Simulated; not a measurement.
F2Sc, doublet, at a GFN2-xTB geometry of the parent state (such geometries of metal compounds can be far from the true shape) (the multiplicity is a formal guess); BLYP/def2-SVP.

The program was given this input:
Input:
```yaml
crystal:
  periodic: [false, false, false]
  atoms:
    - {symbol: Sc, position_ang: [0.28637598, 0.13181402, 0.09608983]}
    - {symbol: F, position_ang: [-0.53787985, 1.05786481, -1.16690985]}
    - {symbol: F, position_ang: [-0.13033078, -1.36543086, 0.94270025]}
basis:
  gaussian:
    orbitals: def2-SVP
hamiltonian:
  xc: blyp
magnetization: {spin_polarized: true, initial_magnetization: 1}
```

Write the output that the program gives for this input, abridged.


```
Functional definition: BLYP
678 factors; their error is unknown
mean field evaluation 1: about -26124.8489 eV, gradient 3.9e1 eV
mean field evaluation 2: about -26060.1516 eV, gradient 1.4e2 eV
mean field evaluation 4: about -26129.2915 eV, gradient 1.2e1 eV
mean field evaluation 8: about -26130.3261 eV, gradient 9.7e-2 eV
mean field evaluation 16: about -26130.3046 eV, gradient 5.8e-5 eV
mean field evaluation 32: about -26129.7486 eV, gradient 1.5e0 eV
mean field -26130.30461533 eV, -960.2709828566 hartree, gradient 9.4e-6 eV, S^2 0.750392; 7 other end points of the search recorded, 0 dependent functions left out
reference -26130.30492619 eV, -960.2709942806 hartree; 20, 19 occupied and 39, 40 virtual orbitals, 678 factors
Total energy: -26130.30492619 eV, -960.2709942806 hartree
```
